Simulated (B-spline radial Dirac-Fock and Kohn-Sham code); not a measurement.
Model: Dirac-Fock ΔSCF + Breit + QED. Program: a B-spline atomic structure program. Free neutral atoms.

Q: Order these X-ray lines by photon energy, lowest first.
A. Tl Mζ2
B. Cm Mζ1
C. Ra Mγ
D. At Mζ2
E. Nb Lβ1
F. Pd Lγ5

A: A (1758.1 eV), D (1997.8 eV), E (2258.9 eV), B (2798.6 eV), C (3183.6 eV), F (3237.6 eV).

Values without a named source are computed, but for edge energies of neutral atoms, which are taken from tables.
